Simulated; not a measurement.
Species: Ac. Configuration: [Rn] 6d1 7s2.

Method: scalar-relativistic Kohn-Sham, revPBE, spin-polarised, spherical densities, point nucleus; open shells are filled with parallel spins first (spin-orbit coupling, left out, can overturn this in heavy ions); computed with a radial shooting solver on a logarithmic mesh with Libxc functionals.

Energy parts (hartree):
part                       energy
total                 -25704.3679
kinetic                29868.8514
electron-nucleus      -64763.5789
Hartree                 9635.6451
exchange-correlation    -445.2855

Orbitals (lengths in bohr, moments of r in powers of bohr; <r^-3> diverges for s and p1/2):
orbital,occ.,eigenvalue (hartree),<r^-3>
1s up,1,-3936.843,-
1s down,1,-3936.843,-
2s up,1,-726.7665,-
2s down,1,-726.7661,-
2p up,3,-609.9488,41330
2p down,3,-609.9485,41330
3s up,1,-181.2320,-
3s down,1,-181.2318,-
3p up,3,-148.5341,9898
3p down,3,-148.5339,9898
3d up,5,-118.8076,1131
3d down,5,-118.8073,1131
4s up,1,-45.03346,-
4s down,1,-45.03316,-
4p up,3,-34.34457,2553
4p down,3,-34.34430,2553
4d up,5,-23.12291,263.7
4d down,5,-23.12258,263.7
4f up,7,-11.05038,57.67
4f down,7,-11.05002,57.67
5s up,1,-9.65564,-
5s down,1,-9.65447,-
5p up,3,-6.43490,570.9
5p down,3,-6.43385,570.8
5d up,5,-2.94341,46.51
5d down,5,-2.94260,46.51
6s up,1,-1.49156,-
6s down,1,-1.48653,-
6p up,3,-0.74291,87.63
6p down,3,-0.73192,89.04
6d up,1,-0.08887,2.886
6d down,0,-0.07154,2.830
7s up,1,-0.15000,-
7s down,1,-0.13443,-

The highest occupied level is 6d up at -2.418 eV. For comparison, the ionisation energy in NIST's Atomic Spectra Database is 5.380 eV (measured). In exact Kohn-Sham theory the highest level is minus the ionisation energy, but local and semilocal functionals leave it too shallow, through self-interaction and a potential that decays too fast; potentials with the right tail come closer. Spin moment in Bohr magnetons: 1.

Time and hardware: the calculation behind this took 0.38 s on one thread of Intel Xeon Platinum 8375C. The host was shared, so the time is rough.
